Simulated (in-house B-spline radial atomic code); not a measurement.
Inner levels of einsteinium as electrons are removed. A shift is the extra binding of the orbital against the neutral atom ([Rn] 5f11 7s2). The density at the nucleus is averaged over the nuclear charge. Computed with a B-spline radial code for spherical atoms: Dirac-Hartree-Fock, average of the configuration, finite nuclei.

| ion | configuration | shift of 3s1/2 (eV) | shift of 1s1/2 (eV) | shift of 4p3/2 (eV) | radius of 3s1/2 (bohr) | radius of 1s1/2 (bohr) | radius of 4p3/2 (bohr) | Σ<r²> (bohr²) | change of density at nucleus (bohr⁻³) |
| --- | --- | --- | --- | --- | --- | --- | --- | --- | --- |
| Es30+ | [Xe] 4f14 5d1 | 860.36 | 874.71 | 828.35 | 0.13124 | 0.012201 | 0.31519 | 7.3699 | 1209.02 |
| Es31+ | [Xe] 4f14 | 906.18 | 922.75 | 871.02 | 0.13123 | 0.012201 | 0.31492 | 6.8517 | 1873.52 |
| Es32+ | [Kr] 4d10 4f14 5s2 5p5 | 955.21 | 977.18 | 916.34 | 0.13121 | 0.012201 | 0.31502 | 6.4128 | 2013.73 |
| Es33+ | [Kr] 4d10 4f14 5s2 5p4 | 1004.8 | 1032.36 | 962.11 | 0.1312 | 0.012201 | 0.3147 | 5.9836 | 2151.08 |
| Es34+ | [Kr] 4d10 4f14 5s2 5p3 | ? | ? | ? | ? | ? | ? | ? | ? |
| Es35+ | [Kr] 4d10 4f14 5s2 5p2 | 1105.64 | 1144.93 | 1054.94 | 0.13117 | 0.012201 | 0.31404 | 5.1528 | 2415.73 |
| Es36+ | [Kr] 4d10 4f14 5s2 5p1 | 1156.89 | 1202.33 | 1101.99 | 0.13115 | 0.012201 | 0.31369 | 4.7505 | 2542.67 |
| Es37+ | [Kr] 4d10 4f14 5s2 | 1208.69 | 1260.46 | 1149.47 | 0.13113 | 0.012201 | 0.31334 | 4.3567 | 2665.81 |
| Es38+ | [Kr] 4d10 4f14 5s1 | 1263.18 | 1321.93 | 1200.03 | 0.13113 | 0.012201 | 0.3128 | 4.0206 | -12571.8 |
| Es39+ | [Kr] 4d10 4f14 | 1318.18 | 1384.12 | 1251 | 0.13112 | 0.012201 | 0.31226 | 3.6908 | -28224.2 |
| Es40+ | [Kr] 4d10 4f13 | 1403.54 | 1467.63 | 1321.37 | 0.13109 | 0.012201 | 0.31089 | 3.5449 | -27324.6 |
| Es41+ | [Kr] 4d10 4f12 | 1490.31 | 1552.6 | 1392.56 | 0.13106 | 0.012201 | 0.30952 | 3.4039 | -26391.4 |
| Es42+ | [Kr] 4d10 4f11 | 1578.46 | 1639 | 1464.57 | 0.13102 | 0.012201 | 0.30814 | 3.2676 | -25425.1 |
| Es43+ | [Kr] 4d10 4f10 | ? | ? | ? | ? | ? | ? | ? | ? |
| Es44+ | [Kr] 4d10 4f9 | ? | ? | ? | ? | ? | ? | ? | ? |
| Es45+ | [Kr] 4d10 4f8 | 1851.17 | 1906.8 | 1685.48 | 0.1309 | 0.012201 | 0.304 | 2.8845 | -22325.2 |

(1) Fill in the row of Es34+.

(2) Fill in the row of Es43+.

(3) Fill in the row of Es44+.

## Answers

(1) shift of 3s1/2 (eV): 1054.94; shift of 1s1/2 (eV): 1088.27; shift of 4p3/2 (eV): 1008.31; radius of 3s1/2 (bohr): 0.13118; radius of 1s1/2 (bohr): 0.012201; radius of 4p3/2 (bohr): 0.31438; Σ<r²> (bohr²): 5.5637; change of density at nucleus (bohr⁻³): 2285.18.

(2) shift of 3s1/2 (eV): 1667.99; shift of 1s1/2 (eV): 1726.83; shift of 4p3/2 (eV): 1537.4; radius of 3s1/2 (bohr): 0.13098; radius of 1s1/2 (bohr): 0.012201; radius of 4p3/2 (bohr): 0.30676; Σ<r²> (bohr²): 3.1357; change of density at nucleus (bohr⁻³): -24425.2.

(3) shift of 3s1/2 (eV): 1758.9; shift of 1s1/2 (eV): 1816.1; shift of 4p3/2 (eV): 1611.04; radius of 3s1/2 (bohr): 0.13094; radius of 1s1/2 (bohr): 0.012201; radius of 4p3/2 (bohr): 0.30538; Σ<r²> (bohr²): 3.0081; change of density at nucleus (bohr⁻³): -23391.9.

Time and hardware: 17 timed runs behind this took 0.77 to 2.6 s of wall time each (median 0.97 s), on one thread (processor not recorded).
